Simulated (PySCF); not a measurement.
Isomers of C8H7ClO2, one GFN2-xTB conformer each. Single-point energies are computed at PBE0/pcSseg-1 (PySCF, gas phase, no added dispersion term), electronic only.

Task: Rank them by PBE0/pcSseg-1 energy, lowest first (kJ/mol).
A. `[CH2:1]=[C:2]1[CH:3]=[CH:4][C:5](=[O:6])[C:7]([O:8][CH3:9])=[C:10]1[Cl:11]` with C5–C7–O8–C9 0°
B. `[O:1]=[C:2]([OH:3])[C:4]1=[C:5]([Cl:6])[C@@H:7]2[CH:8]=[CH:9][C@H:10]1[CH2:11]2` with O1–C2–O3–H 0°, O1–C2–C4–C5 178°
C. `[O:1]=[C:2]([Cl:3])[c:4]1[cH:5][cH:6][c:7]([CH:8]2[CH2:9][CH2:10]2)[o:11]1` with O1–C2–C4–C5 0°, C6–C7–C8–C9 147°
D. `[CH3:1][c:2]1[cH:3][cH:4][c:5]([C:6](=[O:7])[OH:8])[c:9]([Cl:10])[cH:11]1` with C4–C5–C6–O7 180°, C5–C6–O8–H 180°

Result: D (0.0), C (157.2), B (174.2), A (225.7).

As drawn, the lowest has an aromatic ring, an O–H bond and a C(=O)–O unit, which the highest lacks; the highest has a C=C bond outside aromatic rings, which the lowest lacks. GFN2-xTB itself gives, in the same order: 0.0, 88.2, 111.6, 190.0. Both levels put the same isomer lowest; measured from each level's own lowest isomer, the values differ by up to 69.0 kJ/mol (O=C(Cl)c1ccc(C2CC2)o1: 88.2 against 157.2).

Task: Which frontier levels, dipoles and rotational constants go with these structures?

Result: 
```
                          SMILES  HOMO (eV, PBE0/pcSseg-1)  LUMO (eV)  dipole (D)       A, B, C (MHz)
           Cc1ccc(C(=O)O)c(Cl)c1                     -7.32      -1.57        3.70  1486, 768.5, 508.1
           O=C(Cl)c1ccc(C2CC2)o1                     -6.97      -1.97        5.56  1729, 647.0, 488.8
O=C(O)C1=C(Cl)[C@@H]2C=C[C@H]1C2                     -6.91      -1.64        1.88   1283, 1041, 662.5
          C=C1C=CC(=O)C(OC)=C1Cl                     -6.62      -2.90        2.26  1320, 959.8, 557.8
```

Cost: 4 timed runs behind this (PBE0/pcSseg-1 NMR shielding; inputs of 18 atoms) took 50 s to 2.4 min of wall time each, on one thread of Arm Neoverse V2 (where recorded). Some hosts were shared with other jobs, which can slow a run.
